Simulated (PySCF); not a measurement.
Si(F)(OH)2(SH) (FH3O2SSi), SMILES O[Si](O)(F)S. Atoms are numbered in the order given.

```xyz
8

O      0.1292    -0.2293     1.8078
Si     0.1397    -0.2845     0.1591
O      1.6818    -0.6223    -0.2911
F     -0.8742    -1.4478    -0.3523
S     -0.5401     1.5075    -0.7635
H     -0.6974     0.0332     2.2364
H      2.1884    -1.1694     0.3273
H     -1.4257     0.8412    -1.5375
```
Charge 0, spin multiplicity 1.

Geometry: TPSSh-D3(BJ)/def2-SVP. One conformer was computed; it need not be the lowest.

All values below come from PBE/def2-TZVP (PySCF).

Atomic charges (e):

```json
[
 {"atom": "O1", "Mulliken": "-0.47", "IAO": "-0.78", "meta-Löwdin": "-0.73"},
 {"atom": "Si2", "Mulliken": "0.67", "IAO": "1.51", "meta-Löwdin": "1.39"},
 {"atom": "O3", "Mulliken": "-0.46", "IAO": "-0.77", "meta-Löwdin": "-0.72"},
 {"atom": "F4", "Mulliken": "-0.28", "IAO": "-0.52", "meta-Löwdin": "-0.49"},
 {"atom": "S5", "Mulliken": "-0.30", "IAO": "-0.32", "meta-Löwdin": "-0.31"},
 {"atom": "H6", "Mulliken": "0.32", "IAO": "0.38", "meta-Löwdin": "0.36"},
 {"atom": "H7", "Mulliken": "0.32", "IAO": "0.38", "meta-Löwdin": "0.36"},
 {"atom": "H8", "Mulliken": "0.18", "IAO": "0.13", "meta-Löwdin": "0.13"}
]
```

Computed Mayer and Wiberg (Löwdin basis) orders of the bonds:
| bond | Mayer | Wiberg |
|---|---|---|
| O1–Si2 | 1.25 | 1.70 |
| Si2–O3 | 1.29 | 1.72 |
| Si2–F4 | 1.14 | 1.69 |
| Si2–S5 | 1.18 | 1.63 |
| O1–H6 | 0.87 | 1.01 |
| O3–H7 | 0.87 | 1.00 |
| S5–H8 | 0.93 | 1.00 |
